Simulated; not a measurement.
Ra, 88 electrons, occupied as [Rn] 7s2. All-electron calculation, Dirac Kohn-Sham, LDA (Slater exchange, Perdew-Wang correlation), spin-unpolarised, spherical densities, point nucleus. Program: a radial shooting solver on a logarithmic mesh with Libxc functionals.

Spin-orbit splittings of the eigenvalues, e(l+1/2) - e(l-1/2), with zeta = 2 splitting/(2l+1) and mean radii in bohr:

| shell | occ. | splitting (eV) | zeta (eV) | <r> j=l-1/2 | <r> j=l+1/2 |
|---|---|---|---|---|---|
| 2p | 6 | 3073 | 2049 | 0.04922 | 0.05891 |
| 3p | 6 | 699.5 | 466.3 | 0.1481 | 0.1656 |
| 3d | 10 | 145.1 | 58.04 | 0.1432 | 0.1484 |
| 4p | 6 | 178.3 | 118.9 | 0.3431 | 0.3789 |
| 4d | 10 | 33.12 | 13.25 | 0.3781 | 0.3891 |
| 4f | 14 | 8.235 | 2.353 | 0.3851 | 0.3907 |
| 5p | 6 | 39.40 | 26.27 | 0.7675 | 0.8496 |
| 5d | 10 | 5.578 | 2.231 | 0.9795 | 1.011 |
| 6p | 6 | 5.699 | 3.799 | 1.914 | 2.179 |

Run time: the run behind this took 0.25 s on one thread of Arm Neoverse N1. The host was shared with other jobs.
